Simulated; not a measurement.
C22H20Hf⁺, that is HfCp2Ph2 with one electron fewer. Charge 1, multiplicity 2. Geometry r2SCAN-D4/def2-SVP, that of the neutral singlet.

```xyz
43

Hf   -0.2843    0.0845   -0.7958
C     1.9600   -0.5618   -1.8029
C     2.0762    0.8104   -1.4721
C     1.1767    1.5425   -2.2936
C     0.5088    0.6222   -3.1394
C     0.9767   -0.6848   -2.8252
H     2.5133   -1.3801   -1.3438
H     2.7210    1.2354   -0.7031
H     1.0194    2.6216   -2.2608
H    -0.2327    0.8733   -3.8981
H     0.6551   -1.6119   -3.3033
C    -2.4429    1.0375   -1.6318
C    -2.6239    0.9275   -0.2259
C    -2.6305   -0.4493    0.1072
C    -2.4781   -1.1985   -1.0895
C    -2.3667   -0.2836   -2.1656
H    -2.3998    1.9653   -2.2054
H    -2.7202    1.7537    0.4770
H    -2.7143   -0.8672    1.1107
H    -2.4279   -2.2855   -1.1581
H    -2.2559   -0.5458   -3.2182
C     0.1740   -1.8495    0.3261
C    -0.0209   -1.8451    1.7263
C     0.1923   -2.9823    2.5162
C     0.5876   -4.1831    1.9201
C     0.7695   -4.2301    0.5340
C     0.5716   -3.0800   -0.2391
H    -0.3492   -0.9282    2.2344
H     0.0422   -2.9304    3.5998
H     0.7496   -5.0768    2.5309
H     1.0735   -5.1663    0.0539
H     0.7321   -3.1605   -1.3223
C     0.1792    1.7329    0.7117
C     1.1061    1.4413    1.7387
C     1.5132    2.4022    2.6735
C     1.0158    3.7062    2.5981
C     0.1129    4.0357    1.5814
C    -0.2951    3.0612    0.6630
H     1.5402    0.4357    1.8202
H     2.2267    2.1310    3.4593
H     1.3332    4.4619    3.3235
H    -0.2785    5.0560    1.5068
H    -1.0060    3.3627   -0.1187
```

In the def2 sets Hf takes a core potential; there is no spin–orbit coupling. Single mean-field runs in def2-TZVP are fitted with def2-universal-jkfit. At LDA (SPW92)/def2-TZVP, PBE-D4/def2-TZVP the gap within one spin of the charge 1 doublet nearly closes, so an electron or hole may be smeared out by delocalisation error.

(1) Estimate the α-spin orbital energies around the gap (eV) with LDA (SPW92)/def2-TZVP, PBE-D4/def2-TZVP, PBE0-D4/def2-TZVP.

Results:

(1) 
| orbital | LDA (SPW92)/def2-TZVP | PBE-D4/def2-TZVP | PBE0-D4/def2-TZVP |
| --- | --- | --- | --- |
| HOMO−5 | -9.80 | -9.63 | -10.86 |
| HOMO−4 | -9.78 | -9.58 | -10.76 |
| HOMO−3 | -9.74 | -9.54 | -10.57 |
| HOMO−2 | -9.66 | -9.50 | -10.46 |
| HOMO−1 | -9.54 | -9.35 | -10.30 |
| HOMO | -9.47 | -9.29 | -10.24 |
| LUMO | -6.16 | -5.86 | -4.99 |
| LUMO+1 | -5.17 | -4.93 | -4.08 |
| LUMO+2 | -5.00 | -4.77 | -3.87 |
| LUMO+3 | -4.93 | -4.68 | -3.81 |
| LUMO+4 | -4.77 | -4.51 | -3.58 |
| LUMO+5 | -4.40 | -4.16 | -3.23 |
| β HOMO | -9.42 | -9.17 | -9.76 |
| β LUMO | -9.29 | -9.04 | -8.81 |

Timing: 3 timed runs behind this (inputs of 43 atoms) took 12 to 21 s of wall time each, on one NVIDIA H100 GPU, with 2 threads of AMD EPYC 7R13. For example: PBE-D4/def2-TZVP single point, 14 s; PBE0-D4/def2-TZVP single point, 21 s. Launch command: `dft run in.yaml --threads 2 --pin off --events-out ev --progress --plain --max-ram 32768MiB --backend cuda --devices 0, --max-vram 18GiB`. Each time covers all that its run computed. The hosts and some GPUs were shared with other jobs. The program was a development build.
